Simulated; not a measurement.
`F[SiH2][AlH2]` + `NBOCF` → `FC[SiH](F)[AlH2]` + `NBO`  (redistribution)

Isolated molecules relaxed with PBE0-D4/def2-TZVP; ΔE leaves out vibrations. CCSD(T)/CBS is the MP2 limit (def2-TZVPP, def2-QZVPP) plus CCSD(T) − MP2 in def2-TZVPP, frozen cores. This one scheme is used for every species. DFT in def2-TZVPP. One conformer a species, not always the lowest.

`F[SiH2][AlH2]`:

```xyz
7

F    -0.606    1.240    1.725
Si   -0.740   -0.021    0.729
Al    1.010    0.010   -1.011
H    -0.678   -1.250    1.572
H    -2.114    0.027    0.148
H     2.099    1.161   -1.085
H     1.029   -1.168   -2.078
```

`NBOCF`:

Z-matrix (Å, degrees):
```
C
F 1 1.375
O 1 1.372 2 109.9
H 1 1.092 2 107.4 3 -118.2
H 1 1.096 2 107.1 3 121.7
B 3 1.378 1 120.1 2 88.8
N 6 1.391 3 118.4 1 -174.2
H 6 1.199 3 120.4 1 7.0
H 7 1.003 6 122.6 3 -178.9
H 7 1.006 6 122.7 3 2.2
```

`FC[SiH](F)[AlH2]`:

```xyz
10

F     1.908   -0.970   -1.731
C     1.286   -0.760   -0.507
Si   -0.183    0.424   -0.653
F     0.374    1.883   -1.049
Al   -1.498    0.521    1.445
H     2.039   -0.381    0.195
H     0.938   -1.729   -0.126
H    -1.006   -0.051   -1.803
H    -1.993    1.902    2.047
H    -1.865   -0.840    2.180
```

`NBO`:

```xyz
7

N    -0.308    1.016    0.119
B     0.276   -0.222   -0.159
O    -0.331   -1.358    0.312
H    -1.156    1.108    0.652
H     0.084    1.883   -0.195
H     1.291   -0.274   -0.800
H     0.143   -2.154    0.071
```

```
             level  ΔE (kcal/mol)
            B2PLYP           -5.7
    MP2/def2-TZVPP           -6.5
CCSD(T)/def2-TZVPP           -5.6
    MP2/def2-QZVPP           -7.3
```

(1) What does CCSD(T)/CBS give? (Estimate.)

Largest T1 diagnostic among the species: 0.012.

Answers

(1) Computed: -6.9 kcal/mol. The listed levels differ from it by 1.2, 0.4, 1.3, -0.4 kcal/mol.

In def2-TZVPP, CCSD(T) changes the Hartree–Fock value by −3.3 kcal/mol (the triples alone add −0.2 kcal/mol) and MP2 changes it by −4.3 kcal/mol.

CCSD(T)/CBS has its own doubt, a few kJ/mol and more with outer-core shells, so smaller differences from it don't rank the levels.

Wall-clock times of runs on species here (7 to 10 atoms): PBE0-D4/def2-TZVPP single point (4 runs), 1.6 to 2.8 s each on 2 to 4 threads; CCSD(T)/def2-QZVPP single point, 6.5 s on one NVIDIA H100 GPU, with 2 threads; MP2/def2-QZVPP single point (3 runs), 10 to 18 s each on 2 to 4 threads; PBE0-D4/def2-TZVP relaxation (4 runs), 14 to 37 s each on 2 to 4 threads; CCSD(T)/def2-TZVPP single point (4 runs), 18 s to 2.1 min each on 2 to 4 threads; PBE0-D4/def2-TZVP vibrational analysis (3 runs), 54 to 66 s each on 2 to 4 threads. They ran on Arm Neoverse V1 or Arm Neoverse V2 (where recorded). Some hosts and some GPUs were shared, so the times are rough. The program was a development build.
